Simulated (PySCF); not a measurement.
CH₃BFI (SMILES CB(F)I), singlet, geometry from GFN2-xTB (core potentials on I).

The PySCF input:
```python
from pyscf import gto, scf, dft

mol = gto.Mole()
mol.atom = '''
    B     0.49254947    0.75982620   -0.93338629
    F     1.78981199    0.95147662   -0.94788553
    I    -0.26138611   -0.48437521    0.60492423
    C    -0.44025094    1.42417332   -2.00627773
    H    -1.19183867    2.06127275   -1.53873908
    H    -0.99825184    0.67314066   -2.56659652
    H     0.11400497    2.03001232   -2.72008091
'''
mol.basis = 'def2-sv(p)'
mol.ecp = {'I': 'def2-sv(p)'}
mol.verbose = 4
mol.max_memory = 1800
mol.build()

mf = dft.RKS(mol)
mf.xc = 'r2scan'
mf = mf.density_fit(auxbasis='def2-universal-jkfit')
mf.kernel()
```

Task: What does this run give for the total energy, nuclear repulsion energy?

Result: 
The total energy is -462.2952 Eh and the nuclear repulsion energy is 164.5766 Eh.
